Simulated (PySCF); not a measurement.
# `FC=C=C=C=C(F)C(F)(F)F`, C$_{6}$HF$_{5}$

Geometry (Å), atoms numbered from 1 in this order:
```xyz
12

F     4.3086    0.5424   -0.9352
C     3.5211    0.5093    0.1263
C     2.2559    0.1464    0.0713
C     1.0232   -0.1940    0.0720
C    -0.2119   -0.5305    0.0712
C    -1.4916   -0.8285    0.0591
F    -1.9642   -2.0560    0.2320
C    -2.6033    0.1722   -0.1466
F    -3.3335   -0.1549   -1.2108
F    -3.4147    0.1875    0.9098
F    -2.1167    1.3916   -0.3245
H     4.0268    0.8136    1.0495
```

Theory: quadratic response CAM-B3LYP/aug-cc-pVDZ first hyperpolarisability, Taylor convention, gas phase (PySCF 2.14.0). Geometry: PBE0-D3(BJ)/def2-SVP.

Question: Give the tensor of the static β(0;0,0) in the axes of these coordinates.

Answer: In au, Taylor convention; rows are the first index (the induced dipole):
|  | xx | yy | zz | xy | xz | yz |
| --- | --- | --- | --- | --- | --- | --- |
| x | -196.3 | -58.3 | -30.2 | -63.5 | -68.0 | -13.2 |
| y | -63.5 | -23.3 | -3.1 | -58.3 | -13.2 | -15.6 |
| z | -68.0 | -15.6 | -20.8 | -13.2 | -30.2 | -3.1 |

Norm of βᵢ = ⅓ Σⱼ (βᵢⱼⱼ + βⱼᵢⱼ + βⱼⱼᵢ): 316.4 au, hyper-Rayleigh value 123.5 au.

Time and hardware: the PySCF run behind this (12 atoms in its input) took 61 s of wall time on one thread of Intel Xeon Platinum 8488C, with a peak memory of 1.1 GiB. The host was shared with other jobs, which can slow a run.
